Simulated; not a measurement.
One start relaxed at several levels (unnamed code in def2-TZVP with def2 ECPs; the program runs unrestricted): WF4, multiplicity 3.

```xyz
5

W      0.0372     0.0351    -0.0069
F      2.1991    -0.0114    -0.0348
F      0.0229     2.1365    -0.0176
F     -2.2505     0.0101     0.0142
F     -0.0086    -2.1703     0.0450
```
Charge 0, spin multiplicity 3.

Bonds are judged by distance (1.2 times the sum of covalent radii, 1.32 for bridging hydrogen, 1.5 where pieces are held stiffly; atoms across a flat four-ring of two O, N, S or halogen bridges, and doubly bridged s-block atoms, are not joined).

The multiplicity alone is fixed; the levels may sit in different spatial states.

| level | first stationary point | lowering from it (kcal/mol) | final structure | point group | F–W bonds (Å) | lowest mode (cm⁻¹) | rough cost (core-s, shared machine) |
|---|---|---|---|---|---|---|---|
| PBE | minimum | 0.0 | same bonds, four-coordinate with largest angles of 159° and 159° | D2 | 1.876 | 79 | 300 |
| r2SCAN | minimum | 0.0 | same bonds, four-coordinate with largest angles of 162° and 162° | D2 | 1.865 | 76 | 600 |
| B3LYP (VWN5) | minimum | 0.0 | same bonds, four-coordinate with largest angles of 161° and 157° | C2 | 1.864 to 1.878 | 24 | 600 |
| PBE0 | minimum | 0.0 | ? | ? | ? | 79 | 700 |

### Question
Estimate the withheld PBE0 entries.

### Answer

- PBE0, final structure: same bonds, four-coordinate with largest angles of 169° and 150°
- PBE0, point group: C2v
- PBE0, F–W bonds (Å): 1.824 to 1.892

Spin–orbit coupling is left out, which matters for heavy atoms.
PBE: At this level the state lies 11.1 kcal/mol above the end found at multiplicity 1.
PBE, r2SCAN, PBE0: At the end point <S²> = 2.01.
r2SCAN: At this level the state lies 8.04 kcal/mol above the end found at multiplicity 1, a state with doubts of its own.
B3LYP (VWN5): At this level the state lies 11.7 kcal/mol above the end found at multiplicity 1.
B3LYP (VWN5): At the end point <S²> = 2.00.
PBE0: At this level the state lies 8.00 kcal/mol above the end found at multiplicity 1.
